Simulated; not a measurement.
Species: At13+. Configuration: [Xe] 4f14 5d3 5f1 (not the ground configuration). Method: scalar-relativistic Kohn-Sham, OLYP, spin-polarised, spherical densities, finite nucleus; open shells are filled with parallel spins first (spin-orbit coupling, left out, can overturn this in heavy ions); Fermi nuclear charge, rms radius 5.5391 fm; computed with a radial shooting solver on a logarithmic mesh with Libxc functionals.

Local quantities along the radius. ELF = 1/(1 + alpha^2) is the electron localisation function; alpha = (tau - tau_W)/tau_unif compares the Pauli kinetic energy density with that of the uniform gas (summed over spins); 4 pi r^2 rho is in e/bohr; -r V(r) is the screened charge that the Kohn-Sham potential of spin up presents (atomic units); r v_xc is r times the local exchange-correlation potential of spin up (hartree bohr). tau is taken from the large components.

r (bohr),ELF,alpha,4 pi r^2 rho,-r V(r),r v_xc
0.000784,1.000,0.02064,10.43,84.60,-0.1223
0.001046,1.000,0.02242,15.69,84.44,-0.1346
0.001384,0.999,0.02502,22.98,84.25,-0.1571
0.001845,0.999,0.02907,33.37,83.98,-0.1895
0.002442,0.999,0.03521,46.72,83.64,-0.2291
0.00323,0.998,0.04514,63.27,83.20,-0.2758
0.004309,0.996,0.06280,82.57,82.60,-0.3301
0.005701,0.991,0.09476,101.0,81.85,-0.3863
0.007604,0.974,0.1618,115.2,80.86,-0.4425
0.01006,0.914,0.3059,120.0,79.62,-0.4869
0.01331,0.719,0.6245,115.1,78.07,-0.5103
0.01775,0.420,1.176,106.9,76.06,-0.5168
0.02349,0.342,1.387,110.2,73.70,-0.5835
0.03133,0.535,0.9316,133.3,70.78,-0.7183
0.04146,0.727,0.6127,159.0,67.33,-0.8485
0.05485,0.687,0.6744,157.7,63.28,-0.9306
0.07316,0.407,1.206,132.5,58.44,-0.9310
0.0968,0.411,1.197,133.0,53.20,-1.045
0.1291,0.685,0.6775,153.9,47.31,-1.226
0.1708,0.608,0.8038,128.0,41.28,-1.268
0.226,0.294,1.550,90.23,35.12,-1.199
0.3015,0.593,0.8285,102.1,29.06,-1.425
0.3989,0.702,0.6517,92.71,23.82,-1.536
0.532,0.416,1.184,48.68,19.63,-1.314
0.7039,0.414,1.191,28.19,16.93,-1.270
0.9314,0.667,0.7073,18.20,15.29,-1.324
1.242,0.414,1.190,6.458,14.27,-1.050
1.644,0.060,3.949,1.176,13.55,-0.5156
2.192,0.003,18.27,0.1100,13.61,-0.6115
2.9,0.000,128.8,0.004579,13.32,-0.3164

On this mesh the ELF has minima near r = 0.023, 0.084, 0.23, 0.61 bohr, which separate the shells, and maxima near 0.048 (0.74), 0.15 (0.71), 0.35 (0.70), 0.93 (0.67).

Cost: the calculation behind this took 0.27 s of wall time on one thread (processor not recorded).
